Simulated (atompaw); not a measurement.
# How hard is this Am PAW (atompaw) potential?

* Element: Am (Z = 95)
* Generator: atompaw 4.2.0.5
* Type: PAW
* Functional: PBE
* Relativity: scalar-relativistic
* Frozen core: [Xe] 4f14
* Valence charge: 27
* Reference configuration: 5d10 5f7 6s2 6p6 6d0 7s2 7p0
* Partial waves: 6s (bound): rc 2.25 bohr; 7s (bound): rc 3.00 bohr; 6p (bound): rc 2.15 bohr; 7p (bound, empty): rc 3.00 bohr; 5d (bound): rc 1.40 bohr; 6d (bound, empty): rc 3.00 bohr; 5f (bound): rc 1.75 bohr; 5f channel at 3.15 Ry: rc 3.00 bohr
* Local potential: vpsmatchnc scheme with l = 4 at 0 Ry, radius 1.82 bohr
* Core correction: smooth core density matched at 2.65 bohr
* Augmentation charge: sinc compensation charge, radius 2.90 bohr; PAW radius 3.00 bohr; waves and projectors: custom polynom vanderbiltortho

The pseudo-atom Hamiltonian at the reference potential is diagonalised in spherical Bessel functions j_l(qr) that vanish at 20 bohr, with q² up to the cutoff. All-electron valence levels (Ry): 6s -3.7355, 7s -0.2850, 6p -1.6801, 7p -0.0688, 5d -8.1702, 6d -0.0864, 5f -0.1859.

Task: How do the lowest levels (Ry) of each channel move with the cutoff, and are there ghosts?

Result:

```
cutoff (Ry)      s #1     s #2     s #3    s #4     p #1     p #2     p #3     d #1     d #2     f #1    f #2  Σ f·Δε (mRy)
          8   -3.7264  -0.2848   0.0016  0.1167  -1.6023  -0.0686   0.0548  -0.0853   0.0557   0.0960  0.2095       83308.3
         12   -3.7353  -0.2849   0.0016  0.1166  -1.6775  -0.0687   0.0548  -0.0862   0.0555   0.0954  0.2032       82825.7
         21   -3.7355  -2.3213  -0.2850  0.0017  -1.6800  -0.0687   0.0548  -0.0864   0.0555   0.0953  0.2009       82807.7
         30   -5.9453  -3.7355  -0.2850  0.0017  -1.6801  -0.2078  -0.0687  -6.3788  -0.0864  -0.1361  0.0960       18263.3
         40   -9.6735  -3.7355  -0.2850  0.0016  -2.0618  -1.6801  -0.0687  -8.1126  -0.0864  -0.1799  0.0959         618.5
         50  -11.8396  -3.7355  -0.2850  0.0016  -3.9987  -1.6801  -0.0687  -8.1602  -0.0864  -0.1820  0.0959         127.5
         70  -13.6286  -3.7355  -0.2850  0.0016  -6.0307  -1.6801  -0.0687  -8.1653  -0.0864  -0.1856  0.0959          51.7
         90  -14.1742  -3.7355  -0.2850  0.0016  -6.7358  -1.6801  -0.0687  -8.1696  -0.0864  -0.1857  0.0959           8.0
        110  -14.3237  -3.7355  -0.2850  0.0016  -6.9573  -1.6801  -0.0687  -8.1698  -0.0864  -0.1859  0.0959           5.2
        160  -14.3828  -3.7355  -0.2850  0.0016  -7.0265  -1.6801  -0.0687  -8.1702  -0.0864  -0.1859  0.0959           0.8
        200  -14.3849  -3.7355  -0.2850  0.0016  -7.0289  -1.6801  -0.0687  -8.1702  -0.0864  -0.1859  0.0959           0.2
        400  -14.3850  -3.7355  -0.2850  0.0016  -7.0292  -1.6801  -0.0687  -8.1702  -0.0864  -0.1859  0.0959           0.0
```

Result: ghost states, extra bound levels that the all-electron valence spectrum of the same l lacks: s at -195.7 eV, p at -95.6 eV (a true bound ghost makes a file unfit for plane-wave use); 10 mRy is reached at 90 Ry and 1 mRy at 160 Ry.

Cost: the atompaw run behind this needed 25 s of wall time on one thread (processor not recorded).
